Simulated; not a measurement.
`B[SiH](C)CC` + `C=C(F)BO` → `BC(=C)BO` + `CC[SiH](C)F`  (redistribution)

Computed with an electronic-structure code on PBE0-D4/def2-TZVP structures; ΔE is electronic, products minus reactants. CBS: MP2 limit from def2 TZ/QZ plus the TZ coupled-cluster correction, frozen cores. DFT in def2-TZVPP. One conformer a species, not always the lowest.

| level | ΔE (kJ/mol) | difference from CCSD(T)/CBS |
| --- | --- | --- |
| PBE0-D4 | -243.6 | 19.1 |
| ωB97M-V | -257.0 | 5.7 |
| B2PLYP | -261.1 | 1.6 |
| r2SCAN | -249.2 | 13.5 |
| PBE0 | -243.1 | 19.6 |
| MP2/def2-TZVPP | -275.4 | -12.7 |
| SCS-MP2/def2-TZVPP | -269.7 | -7.0 |
| CCSD/def2-TZVPP | -259.7 | 3.0 |
| HF/CBS(def2) | -273.5 | -10.8 |
| MP2/CBS(def2) | -279.7 | -17.0 |
| CCSD(T)/CBS | -262.7 | 0 |

Largest T1 diagnostic among the species: 0.014.

From PBE to PBE0 (25 % exact exchange), in def2-TZVPP and without D4, ΔE moves by −11.5 kJ/mol.

CCSD(T)/CBS has its own doubt, a few kJ/mol and more with outer-core shells, so smaller differences from it don't rank the levels.

Wall-clock times of runs on species here (9 to 16 atoms): PBE0-D4/def2-TZVPP single point (4 runs), 1.3 to 3 s each; CCSD(T)/def2-TZVPP single point (4 runs), 75 s to 9.3 min each. They ran on 2 to 4 threads of various AMD EPYC, Arm Neoverse and Intel Xeon processors. The hosts were shared with other jobs. The program was a development build.
